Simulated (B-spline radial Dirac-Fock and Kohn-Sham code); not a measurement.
**Core and valence levels of Cm³¹⁺**

System: curium as Cm³¹⁺, [Kr] 4d10 4f14 5s2 5p3; nuclear rms radius 5.8153 fm (A = 247).

Calculated with a radial B-spline solver, using ΔSCF Dirac-Fock with Breit, self-energy and vacuum polarisation, finite nucleus, configuration average. Correlation energy is missing from these numbers. Energies are counted from the vacuum level. Subshells whose hole state is unreliable or did not converge are left out.

All terms are in eV, carry their sign (relaxation lowers the binding energy) and add up to the binding energy; ⟨r⟩ is the mean radius of the orbital in the initial state.

| subshell | −ε (Koopmans) | relaxation | Breit | self-energy | vacuum polarisation | binding energy | ⟨r⟩ (bohr) |
| --- | --- | --- | --- | --- | --- | --- | --- |
| K (1s) | 130128.5 | -92.09 | -557.54 | -406.80 | 108.31 | 129180.4 | 0.013 |
| L1 (2s) | 25643.3 | -49.17 | -71.04 | -68.56 | 17.73 | 25472.2 | 0.053 |
| L2 (2p1/2) | 24772.3 | -55.68 | -117.44 | -7.56 | 2.43 | 24594.0 | 0.043 |
| L3 (2p3/2) | 20025.4 | -48.39 | -60.62 | -6.39 | -0.51 | 19909.5 | 0.053 |
| M1 (3s) | 7312.5 | -22.59 | -14.69 | -16.17 | 4.19 | 7263.2 | 0.138 |
| M2 (3p1/2) | 6916.3 | -24.74 | -24.48 | -2.21 | 0.64 | 6865.5 | 0.129 |
| M3 (3p3/2) | 5796.5 | -20.69 | -11.95 | -1.74 | -0.16 | 5762.0 | 0.148 |
| M4 (3d3/2) | 5181.1 | -24.26 | -10.87 | 0.97 | -0.18 | 5146.8 | 0.128 |
| M5 (3d5/2) | 4960.8 | -23.11 | -7.33 | 0.42 | -0.17 | 4930.7 | 0.133 |
| N1 (4s) | 2588.2 | -5.70 | -3.85 | -4.44 | 1.16 | 2575.4 | 0.296 |
| N3 (4p3/2) | 2098.3 | -4.53 | -2.84 | -0.42 | -0.06 | 2090.4 | 0.329 |
| N4 (4d3/2) | 1808.7 | -4.92 | -2.28 | 0.29 | -0.06 | 1801.7 | 0.323 |
| N5 (4d5/2) | 1752.1 | -4.51 | -1.39 | 0.15 | -0.06 | 1746.3 | 0.333 |
| N6 (4f5/2) | 1374.0 | -5.40 | -0.55 | 0.27 | -0.05 | 1368.2 | 0.315 |
| N7 (4f7/2) | 1358.6 | -5.17 | -0.15 | 0.21 | -0.04 | 1353.5 | 0.319 |
| O1 (5s) | 1183.5 | -0.63 | -1.25 | -1.38 | 0.36 | 1180.6 | 0.575 |
| O2,3 (5p) | 1043.3 | -0.51 | -1.24 | -0.13 | 0.00 | 1041.4 | 0.639 |

For the deepest level, K (1s), the Breit terms make up -0.432 % of the binding energy, QED -0.231 % and orbital relaxation -0.071 %.

Spin-orbit splittings: 2p 4684.5 eV, 3p 1103.5 eV, 3d 216.1 eV, 4d 55.40 eV, 4f 14.75 eV.

Going to the tabulated ground configuration of the next ion removes an electron from O2,3 (5p), computed at 1041.4 eV. NIST lists 1030 ± 50 eV as the ionisation energy of this species (theoretical), -11.38 eV from the computed value, within the stated uncertainty.
